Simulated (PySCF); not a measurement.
## Cm(84+): ionisation energy

Cm(84+) [Ne] 3s2 (1S) → Cm(85+) [Ne] 3s1 (2S), as a difference of total energies. All numbers are calculated (PySCF 2.14, the non-relativistic Hamiltonian (point nucleus), in an even-tempered Gaussian basis (16 s from 32 bohr⁻², ratio 2.5; 10 p from 42 bohr⁻², ratio 2.5; 4 d from 150 bohr⁻², ratio 2.7; 4 f from 230 bohr⁻², ratio 2.7)). Correlated levels: outer shells: 1s2 frozen; virtual orbitals above 40 to 60 times the deepest correlated orbital energy dropped. The calculations carry no spin-orbit coupling.

| method | ionisation energy (eV) |
| --- | --- |
| UHF | 11572.5 |
| LDA | 11578.2 |
| PBE | 11583.5 |
| PBE0 | 11581.1 |
| r2SCAN | 11570.7 |
| M06 | 11574.6 |
| MP2 (outer shells) | 11579.3 |

Q: Estimate what SCS-MP2 (outer shells) gives.

A: 11580.4 eV, closest to PBE0 among the rows shown.

Q: Estimate what r2SCANh gives.

A: 11571.1 eV, closest to r2SCAN among the rows shown.

The gap to the reference is mostly relativistic.

For comparison: 13350 ± 200 eV (theoretical estimate listed by NIST; NIST Atomic Spectra Database, ionization energies).
